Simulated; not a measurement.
These are r2SCAN/cc-pVTZ // PBE0-D3(BJ)/def2-TZVP in values and carry that method's errors.

Input:
```yaml
crystal:
  periodic: [false, false, false]
  atoms:
    - { symbol: N, position_ang: [1.151393, -0.201867, -0.010299] }
    - { symbol: Si, position_ang: [-0.629194, 0.110251, 0.005995] }
    - { symbol: H, position_ang: [2.162343, -0.378907, -0.02061] }
    - { symbol: H, position_ang: [-0.845436, 0.367263, 1.447661] }
    - { symbol: H, position_ang: [-0.705759, 1.279761, -0.898283] }
    - { symbol: H, position_ang: [-1.133348, -1.176502, -0.524463] }
basis:
  gaussian: { orbitals: cc-pVTZ }
hamiltonian:
  xc: r2scan
total_charge: 1
magnetization:
  spin_polarized: true
  initial_magnetization: 2
```

Output:

```
WARN dft: RAYON_NUM_THREADS=2 ignored (pool sized by the plan → 2); use --threads N
Functional definition: r2SCAN
690 factors; their error is unknown
mean field evaluation 1: about -9392.8622 eV, gradient 7.5e1 eV
mean field evaluation 2: about -9217.6187 eV, gradient 1.3e2 eV
mean field evaluation 4: about -9415.7511 eV, gradient 2.8e1 eV
mean field evaluation 8: about -9420.8809 eV, gradient 1.0e-1 eV
mean field evaluation 16: about -9420.8514 eV, gradient 2.7e-4 eV
mean field -9420.85138210 eV, -346.2099026099 hartree, gradient 1.4e-5 eV, S^2 2.017695; 0 other end points of the search recorded, 0 dependent functions left out
reference -9420.85139405 eV, -346.2099030491 hartree; 13, 11 occupied and 107, 109 virtual orbitals, 690 factors
Total energy: -9420.85139405 eV, -346.2099030491 hartree
```
